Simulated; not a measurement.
Reactions of CH₇AsOSi (`CO[AsH][SiH3]`).

Calculated with an electronic-structure code (gas phase, PBE0-D4/def2-TZVP geometries, no zero-point term in ΔE). CBS: MP2 limit from def2 TZ/QZ plus the TZ coupled-cluster correction, frozen cores. This one scheme is used for every species, atoms too. DFT in def2-TZVPP. Open shells (•) are unrestricted, without spin–orbit coupling. Spin–orbit coupling would lower the free atoms: a little for C, O, Si. For As, Sc, Se outer-core shells are correlated without core-valence functions, so the limit isn't a true one: a few kJ/mol of doubt a bond, and 10 to 20 or more in all where bonds break to atoms. Scalar relativity is left out up to krypton. Each species was taken in one conformer, which may not be the lowest.

| reaction | B2PLYP (kJ/mol) | HF/CBS(def2) (kJ/mol) | PBE-D4 (kJ/mol) | r2SCAN-D4 (kJ/mol) |
| --- | --- | --- | --- | --- |
| `CO[AsH][SiH3]` + `OCO` → `COCO` + `O[AsH][SiH3]` | -8 | -9 | -8 | -10 |
| `CO[AsH][SiH3]` + `[SiH3]S` → `[SiH3]S[AsH][SiH3]` + CH₃OH | -52 | -47 | -61 | -57 |
| `CO[AsH][SiH3]` → As• + C• + 7 H• + O• + Si• | 3424 | 2452 | 3501 | 3468 |
| `CO[AsH][SiH3]` → `C[SiH2][AsH]O` | -92 | -82 | -95 | -97 |
| `CO[AsH][SiH3]` + `C#CN` → `C#CN[AsH][SiH3]` + CH₃OH | 7 | 9 | 4 | 7 |
| `CO[AsH][SiH3]` → `[CH2]` (triplet) + `O[AsH][SiH3]` | 378 | 245 | 392 | 363 |
| `CO[AsH][SiH3]` + `[OH][Sc]([OH])[OH]` → `[OH][Sc]([OH])[O][SiH3]` + `CO[AsH2]` | -102 | -129 | -77 | -94 |
| `CO[AsH][SiH3]` + `NBF` → `FBN[SiH3]` + `CO[AsH2]` | -27 | -42 | -10 | -21 |
| `CO[AsH][SiH3]` + `S[SiH2][SeH]` → `CS[SiH2][SeH]` + `O[AsH][SiH3]` | -38 | -29 | -44 | -42 |
| `CO[AsH][SiH3]` + H₂ → `CO[AsH2]` + SiH₄ | -11 | -34 | 5 | 0 |

Question: Give the CCSD(T)/CBS values in the same order. (Estimate.)

Answer: the program gave: -8, -61, 3469, -98, 4, 383, -100, -26, -43, -4 kJ/mol.

Largest T1 diagnostic: 0.016, for `[OH][Sc]([OH])[OH]`.

Wall times of runs on species here (2 to 11 atoms): PBE-D4/def2-TZVPP single point (20 runs), 0.1 to 5.5 s each; r2SCAN-D4/def2-TZVPP single point (20 runs), 0.2 to 9.6 s each; PBE0-D4/def2-TZVP relaxation (20 runs), 0.15 s to 2.6 min each; PBE0-D4/def2-TZVP vibrational analysis (15 runs), 0.15 s to 13 min each. They ran on 2 to 4 threads of various AMD EPYC, Arm Neoverse and Intel Xeon processors (where recorded). Some hosts were shared, so the times are rough. The program was a development build.
